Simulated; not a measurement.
The numbers below are computed, except where a source is named.
Species: Pr3+. Configuration: [Xe] 4f1 5f1 (not the ground configuration). Level of theory: scalar-relativistic Kohn-Sham, exchange-only r2SCAN, spin-polarised, spherical densities, finite nucleus; open shells are filled with parallel spins first (spin-orbit coupling, left out, can overturn this in heavy ions); meta-GGA in the generalised Kohn-Sham scheme; Fermi nuclear charge, rms radius 4.8919 fm (a radial shooting solver on a logarithmic mesh with Libxc functionals).

Local quantities along the radius. ELF = 1/(1 + alpha^2) is the electron localisation function; alpha = (tau - tau_W)/tau_unif compares the Pauli kinetic energy density with that of the uniform gas (summed over spins). tau is taken from the large components.

```
   r/bohr * ELF (the largest magnitude, 0.999, reaches the edge; | marks zero)
0.0009916 |                                                      *
 0.001355 |                                                      *
 0.001851 |                                                      *
 0.002508 |                                                      *
 0.003427 |                                                      *
 0.004644 |                                                      *
 0.006345 |                                                      *
 0.008668 |                                                      *
  0.01175 |                                                     *
  0.01605 |                                                  *
  0.02192 |                                      *
  0.02971 |                     *
  0.04059 |                  *
  0.05546 |                                 *
  0.07516 |                                        *
   0.1027 |                             *
   0.1392 |                 *
   0.1901 |                                  *
   0.2597 |                                        *
    0.352 |               *
   0.4809 |                       *
    0.657 |                                         *
   0.8903 |                      *
    1.216 |                   *
    1.662 |                                          *
    2.252 |                          *
    3.077 |*
     4.17 |*
    5.697 |*
    7.782 *
    10.55 *
```

On this mesh the ELF has minima near r = 0.035, 0.14, 0.41, 1.0 bohr, which separate the shells, and maxima near 0.075 (0.75), 0.26 (0.74), 0.66 (0.76), 1.7 (0.78).

Time and hardware: the calculation behind this took 0.21 s of wall time on one thread (processor not recorded).
